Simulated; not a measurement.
The numbers below are computed, except where a source is named.
The francium ion Fr4+, 83 electrons, occupied as [Hg] 6p3.

Code: a radial shooting solver on a logarithmic mesh with Libxc functionals. Model: Dirac Kohn-Sham, BLYP, spin-unpolarised, spherical densities, finite nucleus; open shells fill j = l - 1/2 first; Fermi nuclear charge, rms radius 5.6951 fm.

Energy parts (hartree):
| part | energy |
|---|---|
| total | -24316.1023 |
| kinetic | 28949.6621 |
| electron-nucleus | -61929.7488 |
| Hartree | 9096.7780 |
| exchange-correlation | -432.7936 |

Orbitals (lengths in bohr, moments of r in powers of bohr; r(max) is where P^2 peaks):
| orbital | occ. | eigenvalue (hartree) | r(max) | <r^2> | <r^4> | <1/r> |
|---|---|---|---|---|---|---|
| 1s1/2 | 2 | -3717.181 | 0.008954 | 0.0003058 | 2.627e-07 | 111.3 |
| 2s1/2 | 2 | -680.5984 | 0.05277 | 0.004546 | 0.00003664 | 27.82 |
| 2p1/2 | 2 | -655.5892 | 0.03815 | 0.003164 | 0.00002125 | 27.79 |
| 2p3/2 | 4 | -548.6656 | 0.04646 | 0.004337 | 0.00003693 | 21.37 |
| 3s1/2 | 2 | -168.9474 | 0.1486 | 0.02940 | 0.001311 | 10.17 |
| 3p1/2 | 2 | -157.4944 | 0.1380 | 0.02654 | 0.001122 | 10.09 |
| 3p3/2 | 4 | -133.2342 | 0.1546 | 0.03276 | 0.001680 | 8.398 |
| 3d3/2 | 4 | -114.5485 | 0.1194 | 0.02477 | 0.001081 | 8.301 |
| 3d5/2 | 6 | -109.4919 | 0.1239 | 0.02644 | 0.001217 | 7.941 |
| 4s1/2 | 2 | -41.95792 | 0.3322 | 0.1385 | 0.02758 | 4.345 |
| 4p1/2 | 2 | -36.87182 | 0.3287 | 0.1392 | 0.02852 | 4.238 |
| 4p3/2 | 4 | -30.73306 | 0.3617 | 0.1684 | 0.04157 | 3.654 |
| 4d3/2 | 4 | -22.47990 | 0.3508 | 0.1710 | 0.04555 | 3.467 |
| 4d5/2 | 6 | -21.33757 | 0.3606 | 0.1807 | 0.05074 | 3.341 |
| 4f5/2 | 6 | -10.54709 | 0.3120 | 0.1838 | 0.06256 | 3.044 |
| 4f7/2 | 8 | -10.26691 | 0.3164 | 0.1890 | 0.06608 | 2.996 |
| 5s1/2 | 2 | -9.55477 | 0.7048 | 0.6296 | 0.5610 | 1.876 |
| 5p1/2 | 2 | -7.68231 | 0.7307 | 0.6987 | 0.7054 | 1.761 |
| 5p3/2 | 4 | -6.36201 | 0.8039 | 0.8518 | 1.050 | 1.548 |
| 5d3/2 | 4 | -3.64935 | 0.8922 | 1.163 | 2.093 | 1.307 |
| 5d5/2 | 6 | -3.46458 | 0.9181 | 1.237 | 2.369 | 1.261 |
| 6s1/2 | 2 | -2.38971 | 1.553 | 3.174 | 14.28 | 0.7780 |
| 6p1/2 | 2 | -1.87700 | 1.711 | 3.971 | 22.69 | 0.6893 |
| 6p3/2 | 1 | -1.66011 | 1.893 | 4.824 | 33.27 | 0.6160 |

The highest occupied level is 6p3/2 at -45.174 eV. For comparison, the ionisation energy in NIST's Atomic Spectra Database is 50 eV (theoretical). In exact Kohn-Sham theory the highest level is minus the ionisation energy, but local and semilocal functionals leave it too shallow, through self-interaction and a potential that decays too fast; potentials with the right tail come closer. The density falls to 0.001 e/bohr^3 at r = 3.53 bohr. The electron density at the nucleus is 4.088e+06 e/bohr^3.

Beside tabulated values, note that spin-unpolarised runs miss the spin-polarisation part of the exchange energy of open shells.

Timing: the calculation behind this took 0.22 s (wall time) on one thread (processor not recorded).
